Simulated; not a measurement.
`CCCCCCCCCCCCCC`, 44 atoms. Hardware: 2 threads of AMD EPYC 7R13 on a shared host and a share (18 GiB) of an NVIDIA H100 80GB HBM3.

Correlated methods freeze 14 core orbitals. Single mean-field runs in def2-TZVP are fitted with def2-universal-jkfit.

Q: How many basis functions does each of these runs have, and roughly what does it cost? PBE0-D4/def2-TZVP, charge 1 doublet at the geometry of the charge 0 singlet, energy; BHLYP-D4/def2-TZVP, charge -1 doublet at the geometry of the charge 0 singlet, energy, from earlier orbitals; PBE-D4/def2-TZVP, charge -1 doublet, energy, from earlier orbitals; r2SCANh-D4/def2-TZVP, charge 0 singlet, energy, from earlier orbitals; PBE-D4/def2-SVP, charge 0 singlet, relaxation, 4 steps; CCSD(T)/def2-SVP, charge 0 singlet, energy, from earlier orbitals; PBE0-D4/def2-SVP, charge 0 singlet, energy, from earlier orbitals; MP2/def2-TZVP, charge 0 singlet, energy, from earlier orbitals; PBE-D4/def2-TZVP, charge 0 singlet, energy and forces, from earlier orbitals; B97M-V/def2-TZVP, charge 0 singlet, energy, from earlier orbitals; RPA@PBE/def2-TZVP, charge 0 singlet, energy, from earlier orbitals; PBE-D4/def2-TZVP, charge -1 doublet at the geometry of the charge 0 singlet, energy, from earlier orbitals.

A: Other jobs shared the machine, so times can vary by a factor of up to 3. A dash marks memory too small to be measured apart from the calling script's.

```csv
run,functions,fitting or Cholesky vectors,wall time,peak host memory (GiB)
"MP2/def2-TZVP, charge 0 singlet, energy, from earlier orbitals",614,4284,6 s,1.2
"r2SCANh-D4/def2-TZVP, charge 0 singlet, energy, from earlier orbitals",614,1590,6.5 s,–
"PBE-D4/def2-TZVP, charge -1 doublet, energy, from earlier orbitals",614,1590,7 s,1.1
"PBE-D4/def2-TZVP, charge 0 singlet, energy and forces, from earlier orbitals",614,1590,8.5 s,–
"RPA@PBE/def2-TZVP, charge 0 singlet, energy, from earlier orbitals",614,4284,8.5 s,3.7
"PBE-D4/def2-TZVP, charge -1 doublet at the geometry of the charge 0 singlet, energy, from earlier orbitals",614,1590,9 s,1.1
"PBE0-D4/def2-SVP, charge 0 singlet, energy, from earlier orbitals",346,3952,9.5 s,–
"BHLYP-D4/def2-TZVP, charge -1 doublet at the geometry of the charge 0 singlet, energy, from earlier orbitals",614,1590,10 s,1.1
"B97M-V/def2-TZVP, charge 0 singlet, energy, from earlier orbitals",614,1590,11 s,1.2
"PBE-D4/def2-SVP, charge 0 singlet, relaxation, 4 steps",346,3952,15 s,–
"PBE0-D4/def2-TZVP, charge 1 doublet at the geometry of the charge 0 singlet, energy",614,1590,15 s,1.3
"CCSD(T)/def2-SVP, charge 0 singlet, energy, from earlier orbitals",346,3616,70 s,1.6
```
